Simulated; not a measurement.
```yaml
crystal:
  periodic: [false, false, false]
  atoms:
    - {symbol: Ru, position_ang: [-0.001267, -0.164053, 0.206647]}
    - {symbol: C, position_ang: [0.093118, -1.508382, 1.975167]}
    - {symbol: C, position_ang: [-1.122503, -0.748514, 2.018478]}
    - {symbol: C, position_ang: [-0.778577, 0.696809, 2.025044]}
    - {symbol: C, position_ang: [0.647547, 0.830906, 2.063992]}
    - {symbol: C, position_ang: [1.183138, -0.480380, 2.028864]}
    - {symbol: H, position_ang: [0.212961, -2.601582, 1.999943]}
    - {symbol: H, position_ang: [-2.132829, -1.193441, 2.018974]}
    - {symbol: H, position_ang: [-1.462348, 1.548032, 2.099017]}
    - {symbol: H, position_ang: [1.240496, 1.749943, 2.158633]}
    - {symbol: H, position_ang: [2.249840, -0.830652, 1.998050]}
    - {symbol: C, position_ang: [-0.162474, 1.541496, -1.918380]}
    - {symbol: C, position_ang: [-1.237184, 0.649350, -1.392971]}
    - {symbol: C, position_ang: [-1.165621, -0.753563, -1.529040]}
    - {symbol: C, position_ang: [0.148667, -1.314055, -1.621776]}
    - {symbol: C, position_ang: [1.315000, -0.446271, -1.503992]}
    - {symbol: C, position_ang: [1.085530, 0.896267, -1.306933]}
    - {symbol: H, position_ang: [-0.252972, 2.585542, -1.591479]}
    - {symbol: H, position_ang: [-0.180319, 1.612108, -3.081042]}
    - {symbol: H, position_ang: [-2.266861, 1.050576, -1.141607]}
    - {symbol: H, position_ang: [-1.990077, -1.405225, -1.429995]}
    - {symbol: H, position_ang: [0.305446, -2.420578, -1.694680]}
    - {symbol: H, position_ang: [2.330454, -0.861498, -1.377476]}
    - {symbol: H, position_ang: [1.922034, 1.543921, -1.121100]}
basis:
  gaussian: {orbitals: def2-SVP}
hamiltonian: {xc: {name: B97}}
scf: {lower_state_search: full}
```

```sh
$ dft run in.yaml --threads 2 --pin off --events-out ev --progress --plain --max-ram 22528MiB --backend cuda --devices 0, --max-vram 18GiB
```

Output, abridged:

```
Functional definition: B97
2754 factors; their error is unknown
mean field evaluation 1: about -14158.6627 eV, gradient 7.3e1 eV
mean field evaluation 2: about -14137.3950 eV, gradient 1.3e2 eV
mean field evaluation 4: about -14172.8244 eV, gradient 1.1e1 eV
mean field evaluation 8: about -14173.0404 eV, gradient 3.4e-1 eV
mean field evaluation 16: about -14172.9809 eV, gradient 2.4e-3 eV
mean field evaluation 32: about -14170.0222 eV, gradient 4.0e1 eV
mean field evaluation 64: about -14173.0323 eV, gradient 6.7e-2 eV
mean field evaluation 96: about -14172.9809 eV, gradient 9.2e-4 eV
mean field -14172.98086591 eV, -520.8474400307 hartree, gradient 3.7e-5 eV, S^2 0.000000; 3 other end points of the search recorded, 0 dependent functions left out
reference -14172.98090401 eV, -520.8474414309 hartree; 47, 47 occupied and 198, 198 virtual orbitals, 2754 factors
Total energy: -14172.98090401 eV, -520.8474414309 hartree
```

Run time 5.5 s (2 threads of AMD EPYC 7R13 on a shared host and a share (18 GiB) of an NVIDIA H100 80GB HBM3), peak host memory 1 GiB.

In the def2 sets Ru takes a core potential; there is no spin–orbit coupling.
